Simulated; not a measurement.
Values are calculated unless marked as measured or tabulated.
Rh3+, 42 electrons, occupied as [Kr] 4d6 (the NIST ground configuration). Level of theory: scalar-relativistic Kohn-Sham, LDA (Slater exchange, Perdew-Wang correlation), spin-polarised, spherical densities, point nucleus; open shells are filled with parallel spins first (spin-orbit coupling, left out, can overturn this in heavy ions) (a radial shooting solver on a logarithmic mesh with Libxc functionals).

Local quantities along the radius. ELF = 1/(1 + alpha^2) is the electron localisation function; alpha = (tau - tau_W)/tau_unif compares the Pauli kinetic energy density with that of the uniform gas (summed over spins); -r V(r) is the screened charge that the Kohn-Sham potential of spin up presents (atomic units); s = |grad rho|/(2 (3 pi^2)^(1/3) rho^(4/3)) is the reduced gradient; r v_xc is r times the local exchange-correlation potential of spin up (hartree bohr). tau is taken from the large components.

r (bohr),ELF,alpha,-r V(r),s,r v_xc
0.002481,0.999,0.02363,44.47,0.5373,-0.09959
0.00323,0.999,0.02543,44.31,0.5121,-0.1256
0.004207,0.999,0.02837,44.09,0.4981,-0.1573
0.005477,0.999,0.03307,43.82,0.4946,-0.1953
0.007132,0.998,0.04068,43.47,0.5015,-0.2397
0.009287,0.997,0.05353,43.01,0.5197,-0.2899
0.01219,0.994,0.07757,42.41,0.5520,-0.3457
0.01587,0.985,0.1235,41.68,0.5986,-0.4004
0.02067,0.953,0.2215,40.77,0.6595,-0.4505
0.02691,0.835,0.4441,39.66,0.7202,-0.4911
0.03505,0.548,0.9073,38.30,0.7242,-0.5228
0.04563,0.325,1.440,36.69,0.5738,-0.5607
0.0599,0.382,1.273,34.72,0.3432,-0.6345
0.07799,0.631,0.7650,32.50,0.2912,-0.7398
0.1016,0.764,0.5563,29.97,0.3898,-0.8364
0.1322,0.659,0.7195,27.16,0.5267,-0.8814
0.1722,0.347,1.371,24.13,0.5069,-0.8914
0.2242,0.369,1.307,20.94,0.2494,-0.9697
0.2943,0.692,0.6679,17.62,0.2621,-1.118
0.3832,0.768,0.5493,14.58,0.4782,-1.168
0.499,0.487,1.026,11.88,0.7499,-1.063
0.6498,0.189,2.071,9.547,0.5283,-0.9823
0.8461,0.590,0.8329,7.577,0.2717,-1.111
1.111,0.773,0.5422,5.912,0.4986,-1.205
1.446,0.631,0.7641,4.790,0.8339,-1.129
1.883,0.325,1.442,4.122,1.365,-0.9322
2.452,0.088,3.215,3.716,2.448,-0.6789
3.193,0.011,9.303,3.427,5.312,-0.4230
4.157,0.001,43.07,3.213,14.95,-0.2124

On this mesh the ELF has minima near r = 0.052, 0.20, 0.65 bohr, which separate the shells, and maxima near 0.10 (0.76), 0.38 (0.77), 1.1 (0.77).

Time and hardware: the calculation behind this took 0.18 s (wall time) on one thread of Arm Neoverse V2. The host was shared, so the time is rough.
